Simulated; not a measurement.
An input meant for NbF5 (charge 0, singlet).

```yaml
crystal:
  periodic: [true, true, true]
  atoms:
    - {symbol: Nb, position_ang: [0.000080, -0.000023, 0.000005]}
    - {symbol: F, position_ang: [-0.015556, -0.005117, 1.871509]}
    - {symbol: F, position_ang: [0.015524, 0.005507, -1.871499]}
    - {symbol: F, position_ang: [1.840508, 0.009680, 0.015303]}
    - {symbol: F, position_ang: [-0.928986, 1.588788, -0.003208]}
    - {symbol: F, position_ang: [-0.911582, -1.598826, -0.012109]}
basis:
  gaussian: {orbitals: def2-mTZVPP}
hamiltonian: {xc: {name: r2SCANh}}
scf: {lower_state_search: full}
output: {forces: true}
```

```sh
$ dft run in.yaml --threads 2 --pin off --events-out ev --progress --plain --max-ram 32768MiB --backend cpu
```

Output, abridged:

```
Error: YAML parse error: error: line 2 column 3: crystal: missing field `lattice` (a structure is typed as `lattice` and `atoms`, a molecule's as `atoms` in Å alone, or read from a run's directory, `checkpoint`)
 --> <input>:2:3
1 | crystal:
2 |   periodic: [true, true, true]
3 |   atoms:
4 |     - {symbol: Nb, position_ang: [0.000080, -0.000023, 0.000005]}
```

In this input the species is marked periodic without a cell. The input was rejected before any iteration.

The calculation behind this (6 atoms in its input) lasted 0.05 s of wall time on 2 threads of AMD EPYC 7R13. The host was shared with other jobs. The program was a development build.
